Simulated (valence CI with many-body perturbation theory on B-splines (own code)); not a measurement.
**Valence orbitals of Og XLVI**

Calculated by configuration interaction combined with many-body perturbation theory (CI+MBPT): five valence electrons over a frozen Dirac-Fock core [Xe] 4f14, a basis of 7 s, 7 p, 8 d, 6 f, 4 g, 1 h functions for each j, with the one-electron correlation potential Σ1 (screened to all orders), the two-electron term Σ2, the three-electron term Σ3, Breit, model QED; selected single and double excitations, second order for the rest (own B-spline code, finite nucleus).

The last digits are not significant, and no measured levels were compared; by estimate large intervals hold to a few tenths of a per cent, small ones and those within an open d or f shell to about a per cent. The list stops below the first excitations out of the core. Only levels of the ground parity were solved; by the run's estimate the other parity begins above the list, which can be wrong where configurations are misplaced. The start configuration was taken from a lighter ion of the sequence.

These are the spectroscopic orbitals of the CI (the correlating ones are not listed), shaped by the core and the other valence electrons. h is the expectation value of the core's Dirac-Fock operator, without the valence repulsion; Σ1 is computed up to l = 3 at one energy for each symmetry, that of its lowest orbital but kept below the first core excitation, so for empty shells it is not the orbital's own correlation shift; Breit and QED include the response of the core.

```tsv
Orbital	h (hartree)	Σ1 (cm⁻¹)	Breit (cm⁻¹)	QED (cm⁻¹)	⟨r⟩ (bohr)
6s1/2	-59.7	-17063	13421	8700	0.6565
7s1/2	-39.935	-6964	7217	4748	0.9820
8s1/2	-28.658	-3727	4264	2871	1.372
6p1/2	-57.306	-18208	20015	2071	0.6674
7p1/2	-38.596	-7625	11044	1162	0.9989
8p1/2	-27.829	-4106	6452	712	1.396
6p3/2	-50.912	-10923	7141	2121	0.7578
7p3/2	-35.044	-5220	4176	1253	1.104
8p3/2	-25.638	-2987	3193	788	1.519
5d3/2	-74.654	-23166	14841	-1151	0.4677
6d3/2	-47.222	-11267	7008	-387	0.7742
7d3/2	-32.899	-5756	4007	-206	1.140
5d5/2	-72.511	-20259	9258	-307	0.4841
6d5/2	-46.153	-11197	4580	-18.1	0.7937
7d5/2	-32.284	-5772	2733	0.3	1.163
5f5/2	-63.569	-40917	4660	-1418	0.4914
6f5/2	-41.763	-12313	2509	-606	0.8216
5f7/2	-62.964	-33915	1896	-985	0.4982
6f7/2	-41.442	-11628	1126	-403	0.8291
5g7/2	-54.317		123	-828	0.4907
5g9/2	-54.192		-1287	-691	0.4934
```

Among the shells of the start configuration 5d5, Σ1 is largest in size for 5d3/2, where it is 0.14 % of h.

Lowest root of each symmetry, sizes in configuration state functions:

```
   J  Parity  Roots  Reference  Variational  Second order  Change by selected CI (cm⁻¹)  Change by second order (cm⁻¹)
 1/2    even      4         13        20178        328328                        -25845                            -21
 3/2    even      6         19        26347        675320                        -22806                            -41
 5/2    even      8         24        26231        910935                        -22318                            -64
 7/2    even      6         20        24849        964301                        -21907                           -109
 9/2    even      5         14        25224       1021455                        -22574                           -122
11/2    even      3          7        25595        886003                        -20632                            -47
13/2    even      1          3        17929        527455                        -19874                            -33
```

Timing: the run behind this needed 4.6 min on one thread of Arm Neoverse V1. The host was shared, so the time is rough.
